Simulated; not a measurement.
Program: an electronic-structure code.

The input (input.yaml):

```yaml
crystal:
  lattice:
    - [0.0, 3.57, 3.57]
    - [3.57, 0.0, 3.57]
    - [3.57, 3.57, 0.0]
  atoms:
    - { symbol: C, position: [-0.00481051, -0.00066266, 0.00685432] }
    - { symbol: C, position: [0.14107613, 0.13765735, 0.09913816] }
    - { symbol: C, position: [0.00503045, 0.0012884, 0.49519948] }
    - { symbol: C, position: [0.08522092, 0.12866787, 0.63851009] }
    - { symbol: C, position: [-0.00291752, 0.50485345, 0.00021281] }
    - { symbol: C, position: [0.12163158, 0.63956936, 0.10338836] }
    - { symbol: C, position: [-0.00986487, 0.51151866, 0.49235817] }
    - { symbol: C, position: [0.11742514, 0.62691903, 0.63087946] }
    - { symbol: C, position: [0.50498333, 0.01193288, -0.01522596] }
    - { symbol: C, position: [0.62188138, 0.11393855, 0.13232755] }
    - { symbol: C, position: [0.49317362, 0.0254543, 0.49506153] }
    - { symbol: C, position: [0.63492575, 0.1601478, 0.60458967] }
    - { symbol: C, position: [0.49989663, 0.49316294, 0.00901139] }
    - { symbol: C, position: [0.61399184, 0.63868972, 0.14082106] }
    - { symbol: C, position: [0.50061468, 0.52111882, 0.50112565] }
    - { symbol: C, position: [0.62366432, 0.65059006, 0.62480801] }
    - { symbol: H, position: [0.38296651, 0.36425308, 0.36670903], spin: 1.0 }
magnetization:
  spin_polarized: true
basis:
  ecutwfc: 420.0
kpoints:
  mp_grid: { grid: [2, 2, 2] }
hamiltonian:
  xc: pbe
  dispersion: d3bj
  pseudopotentials: { kind: paw, paw: { folder: soft_1 } }
scf:
  occupations: { method: fermi_dirac, width: 0.02 }
  lower_state_search: "off"
  max_iter: 96
md:
  timestep: 0.5
  n_steps: 25
  ensemble: nvt_langevin
  temperature: 1260.0
  initial_velocities: maxwell_boltzmann
  seed: 200109
  friction: 0.05
  temperature_schedule: [{ n_steps: 500, end_temperature: 100.0 }]
```

Launched with:

```bash
$ dft run input.yaml --threads 1 --pin off --max-ram 3072MiB --backend cpu --events-out ev --progress --plain --runs-dir out
```

Task: What does the program answer?

Result: The input was rejected before any iteration.

```
Error: invalid value for `md.temperature_schedule`: takes 500 steps (the sum of its n_steps), more than the run's md.n_steps: 25 — raise that, or shorten the schedule
```

The PBE-D3(BJ) dynamics run behind this (17 atoms in its input) lasted 0.07 s of wall time on one thread of Arm Neoverse N1, with a peak memory of 0.056 GiB. The host was shared, so the time is rough. The program was a development build.
